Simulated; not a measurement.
Results of a calculation; reference values are marked as such.
Pa IV, configuration [Xe] 4f14 5d10 5f2 6s1.5 6p6 6d0.5 (fractional occupations, a model configuration). Code: a radial shooting solver on a logarithmic mesh with Libxc functionals. Model: Dirac Kohn-Sham, PBEsol, spin-unpolarised, spherical densities, point nucleus; open shells fill j = l - 1/2 first.

Spin-orbit splittings of the eigenvalues, e(l+1/2) - e(l-1/2), with zeta = 2 splitting/(2l+1) and mean radii in bohr:

shell,occ.,splitting (eV),zeta (eV),<r> j=l-1/2,<r> j=l+1/2
2p,6,3626,2417,0.04661,0.05670
3p,6,832.9,555.3,0.1406,0.1588
3d,10,169.9,67.97,0.1370,0.1424
4p,6,216.0,144.0,0.3243,0.3606
4d,10,39.83,15.93,0.3579,0.3689
4f,14,10.27,2.933,0.3597,0.3652
5p,6,50.39,33.59,0.7114,0.7908
5d,10,7.430,2.972,0.8909,0.9193
5f,2,0.7771,0.2220,1.448,1.481
6p,6,8.641,5.761,1.665,1.871
6d,0.5,0.8190,0.3276,2.513,2.593
7p,0,1.720,1.146,3.796,4.164

Time and hardware: the run behind this took 0.24 s of wall time on one thread (processor not recorded).
